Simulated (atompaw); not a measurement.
Building the PAW (atompaw) potential for krypton (LDA (PW92), scalar-relativistic).

The input file (atompaw 4.2.0.5):

```
Kr 36
LDA-PW scalarrelativistic loggrid 1500 logderivrange -8 5 326
4 4 3 0 0 0
0 0 0
c
c
c
v
c
c
v
v
2
1.40 1.35 1.30 1.30
y
-0.05
n
y
1.25
n
y
-4.2
n
bloechl sinc
3 -0.5 troulliermartins
PWSCFOUT
UPFDX 0.0125d0 UPFXMIN -7.d0 UPFZMESH 36.d0
END
```

Command:

```bash
atompaw < Kr.input > Kr.log
```

Resulting log (summary file):

```
[... start of the log left out ...]
   Valence                  :     -497.52793270854625

 PAW parameters:
       lmax =            2
         rc =    1.4025528549891497
        irc =         1024
   rc_shape =    1.3556874538173418
    rc_vloc =    1.3103877664502064
    rc_core =    1.3103877664502064
   Vloc: Norm-conserving Troullier-Martins with l= 3;e=  -5.0000E-01
   Projector type: Bloechl + Gram-Schmidt ortho.
   Sinc^2 compensation charge shape zeroed at   1.3557E+00

 Number of basis functions     6
 No.   n  nodes  l      Energy         Cp coeff         Occ
  1    4    3    0   -0.1706941E+01 -0.4147629E+02  0.2000000E+01
  2  999    4    0   -0.5000000E-01 -0.5700817E+01  0.0000000E+00
  3    4    2    1   -0.6901695E+00 -0.3836864E+02  0.6000000E+01
  4  999    3    1    0.1250000E+01  0.1502263E+02  0.0000000E+00
  5    3    0    2   -0.6005186E+01  0.2178826E+02  0.1000000E+02
  6  999    1    2   -0.4200000E+01  0.2999289E+02  0.0000000E+00

 Eigenvalues of overlap operator (in the basis of projectors):
    1       -4.12895677E-02
    2       -2.16799014E-02
    3        2.25724216E+00
    4        2.35339611E+00
    5        6.10850158E+00
    6        1.36797003E+01

The overlap operator has at least one negative eigenvalue!
It might be not positive definite...
Program is stopping.
This probably means that your projectors are too similar
or that your PAW basis is incomplete.
Advice: try to change your input parameters (f.i. : reference energies).
```

The run stopped because the overlap operator built from these waves and projectors is not positive definite.

The run took about 4.6 s on one core of a shared server CPU.
